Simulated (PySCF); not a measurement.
# Bond energies at PBE0/def2-SVP beside a composite method

PySCF, lowest determinants of a PBE0 search. The composite is CCSD(T) extrapolated to the basis-set limit from two correlation-consistent sets, with core-valence (CV) and scalar-relativistic (SR) terms as its label shows; it has no spin–orbit coupling and nothing beyond (T).

```json
{"species": "TlF", "state (unpaired electrons)": "singlet (closed shell)", "De PBE0 (eV)": "4.86", "De composite (eV)": "5.24", "composite": "CCSD(T)/CBS(DT)+CV", "dissociates to": "Tl + F"}
{"species": "PbO", "state (unpaired electrons)": "singlet (closed shell)", "De PBE0 (eV)": "4.33", "De composite (eV)": "5.14", "composite": "CCSD(T)/CBS(DT)+CV", "dissociates to": "Pb + O"}
{"species": "ICl", "state (unpaired electrons)": "singlet (closed shell)", "De PBE0 (eV)": "2.19", "De composite (eV)": "2.43", "composite": "CCSD(T)/CBS(TQ)+CV", "dissociates to": "I + Cl"}
{"species": "KCl", "state (unpaired electrons)": "singlet (closed shell)", "De PBE0 (eV)": "4.07", "De composite (eV)": "4.33", "composite": "CCSD(T)/CBS(DT)+CV", "dissociates to": "K + Cl"}
{"species": "InH", "state (unpaired electrons)": "singlet (closed shell)", "De PBE0 (eV)": "2.59", "De composite (eV)": "2.77", "composite": "CCSD(T)/CBS(DT)", "dissociates to": "In + H"}
{"species": "CsH", "state (unpaired electrons)": "singlet (closed shell)", "De PBE0 (eV)": "1.58", "De composite (eV)": "1.85", "composite": "CCSD(T)/CBS(TQ)", "dissociates to": "Cs + H"}
{"species": "At2", "state (unpaired electrons)": "singlet (closed shell)", "De PBE0 (eV)": "1.70", "De composite (eV)": "1.81", "composite": "CCSD(T)/CBS(TQ)", "dissociates to": "At + At"}
{"species": "IBr", "state (unpaired electrons)": "singlet (closed shell)", "De PBE0 (eV)": "2.05", "De composite (eV)": "2.17", "composite": "CCSD(T)/CBS(TQ)", "dissociates to": "I + Br"}
```

Does PBE0 bind more or less than the composite, by how much on average, and where is the difference largest?

PBE0/def2-SVP binds less on average, method and basis taken together: the mean signed difference is -0.30 eV and the mean absolute one 0.30 eV; it is largest for PbO (-0.81 eV).

The molecules are drawn from runs that passed checks on state, spin purity and fit, so the hardest cases are missing and the errors look smaller than over all diatomics.

Correlated steps freeze the inner cores (4 to 23 orbitals); shallow outer-core shells are correlated. Spin–orbit coupling is left out, which matters for elements this heavy, above all for dissociation energies. Where the molecule has an RHF reference, its open-shell atoms are computed with UHF. The CCSD T1 diagnostic is raised in PbO, a sign that a single reference may not be enough there.
